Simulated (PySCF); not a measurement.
Löwdin shares of the frontier orbitals

Cu(CO)(CN), C2CuNO (singlet state).
Structure used (PBE0-D3(BJ)/def2-SVP), in Å, numbered top down from 1:
```
atom  x, y, z in Å
Cu1   -0.0018    0.0161    0.0194
C2     0.0047    0.0183    1.8608
O3     0.0099    0.0091    2.9875
C4    -0.0058   -0.0123   -1.8519
N5    -0.0070   -0.0312   -3.0159
```

Level of theory: PySCF 2.14.0, density-fitted response routines, TDDFT wB97X-D/def2-SVPD, vertical, gas phase, core orbitals frozen in the response.

Frontier orbitals with the atoms that hold most of them (Löwdin shares over 4%, at most four atoms):

| orbital | ε (eV) | atoms |
| --- | --- | --- |
| LUMO+2 | 1.37 | Cu1 80%, C2 11%, O3 6% |
| LUMO+1 | -1.37 | C2 47%, O3 29%, Cu1 20% |
| LUMO | -1.37 | C2 47%, O3 29%, Cu1 20% |
| HOMO | -10.46 | N5 50%, C4 39%, Cu1 10% |
| HOMO-1 | -10.46 | N5 50%, C4 39%, Cu1 10% |
| HOMO-2 | -10.55 | Cu1 36%, N5 34%, C4 27% |
| HOMO-3 | -11.64 | Cu1 48%, N5 39%, C4 7%, C2 4% |

Within 0.005 eV of a neighbour in this list lie HOMO-1/HOMO and LUMO/LUMO+1 (point group found: C∞v).

The HOMO–LUMO gap is 9.08 eV. Where does the response calculation put the lowest singlet, and from which orbitals?

S1 is at 4.36 eV (f = 0.028), 4.72 eV below the gap, made of HOMO-2→LUMO/LUMO+1 (68%), HOMO-3→LUMO/LUMO+1 (30%). S1/S2 lie within about 0.01 eV of each other. Its leading pair isn't HOMO and LUMO; the energies of that pair differ by 9.18 eV. 

For S1 the Löwdin share of copper is 36% in HOMO-2 and 20% in LUMO.

Next come S2 at 4.36 eV (f 0.028), HOMO-2→LUMO/LUMO+1 (68%), HOMO-3→LUMO/LUMO+1 (30%); S3 at 4.80 eV (f 0.0000), HOMO-1/HOMO→LUMO/LUMO+1 (≥62%), HOMO-6→LUMO/LUMO+1 (≥18%); S4 at 4.88 eV (f 0.0000), HOMO-1/HOMO→LUMO/LUMO+1 (≥61%), HOMO-7→LUMO/LUMO+1 (≥16%); S5 at 4.88 eV (f 0.0000), HOMO-1/HOMO→LUMO/LUMO+1 (≥61%), HOMO-6→LUMO/LUMO+1 (≥16%).

Orbitals of the list HOMO-3 to LUMO+2 that lie within 0.01 eV of each other are written together with a slash and their weights summed (≥ marks a lower bound); for degenerate orbitals outside that list single weights are arbitrary.

The run took 14 s on one thread, Arm Neoverse V1, on a shared host.
